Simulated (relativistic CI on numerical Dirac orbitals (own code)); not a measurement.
Calculated at this level of theory: Dirac-Coulomb-Breit CI, orbitals from a KLI potential per configuration, QED by a radiative potential, unscaled Slater integrals (own radial code, finite nucleus).

Configuration list (outside the closed core [Ar] 3d10): 4s²4p⁶4d⁹, 4s²4p⁶4d⁸4f, 4s²4p⁵4d¹⁰, 4s²4p⁵4d⁹4f, 4s4p⁶4d¹⁰, 4s4p⁶4d⁹4f, 4s²4p⁶4d⁸5s, 4s²4p⁶4d⁷4f5s, 4s²4p⁶4d⁸5p, 4s²4p⁵4d⁹5s, 4s²4p⁶4d⁸5f, 4s²4p⁶4d⁷5s5p, 4p⁶4d¹⁰4f, 4s²4p⁵4d⁹5d, 4s4p⁶4d⁹5s, 4s²4p⁶4d⁸6p, 4p⁶4d¹⁰5p, 4p⁶4d⁹4f², 4p⁶4d⁸4f³, 4p⁵4d¹⁰4f², 4p⁵4d⁹4f³, 4p⁶4d⁸4f²5s, 4p⁶4d¹⁰5s, 4p⁵4d¹⁰4f5s, 4p⁶4d⁹5s², 4p⁶4d⁸4f5s², 4p⁵4d¹⁰5s², 4p⁵4d⁹4f5s². Double excitations out of closed p, d and f shells are left out; levels of such configurations are missing from the list, as are those of other unlisted configurations, and high levels can miss mixing partners. These lack a partner that the ground configuration has and come out too high: 4s²4p⁶4d⁸5p, 4s²4p⁵4d⁹5s, 4s²4p⁶4d⁸5f, 4s²4p⁵4d⁹5d, 4s²4p⁶4d⁸6p.

At this charge energies of transitions that change n are usually good to better than 1 %, and those within a shell (Δn = 0) to a few per cent.

Outline of the computed level scheme of Ac XLV. Lowest level of each configuration: 4s²4p⁶4d⁹ ²D5/2 at 0.000 eV; 4s²4p⁶4d⁸4f ⁴F°5/2 at 264.000 eV; 4s²4p⁵4d¹⁰ ²P°3/2 at 274.338 eV.

Some strong electric-dipole decays among the lowest 45 levels: 4s²4p⁶4d⁸4f ⁴F°5/2 → 4s²4p⁶4d⁹ ²D5/2 (3.2e+11 s⁻¹); 4s²4p⁶4d⁸4f ⁴G°7/2 → 4s²4p⁶4d⁹ ²D5/2 (2.9e+11 s⁻¹); 4s²4p⁶4d⁸4f ²D°3/2 → 4s²4p⁶4d⁹ ²D5/2 (2.7e+11 s⁻¹); 4s²4p⁵4d¹⁰ ²P°3/2 → 4s²4p⁶4d⁹ ²D5/2 (3.9e+10 s⁻¹); 4s²4p⁶4d⁸4f ²F°7/2 → 4s²4p⁶4d⁹ ²D5/2 (1.2e+10 s⁻¹); 4s²4p⁶4d⁸4f ⁴D°3/2 → 4s²4p⁶4d⁹ ²D5/2 (1.1e+10 s⁻¹); 4s²4p⁶4d⁸4f ²P°1/2 → 4s²4p⁶4d⁹ ²D3/2 (8.8e+09 s⁻¹); 4s²4p⁶4d⁸4f ⁴D°3/2 → 4s²4p⁶4d⁹ ²D5/2 (8.2e+09 s⁻¹).

LS names give the leading component of a level, which can be under half, so a name can repeat, a term be missing and a line seem to break the LS rules.

The calculation behind this needed 8.7 s of wall time on one thread of Arm Neoverse V1. The host was shared with other jobs, which can slow a run.
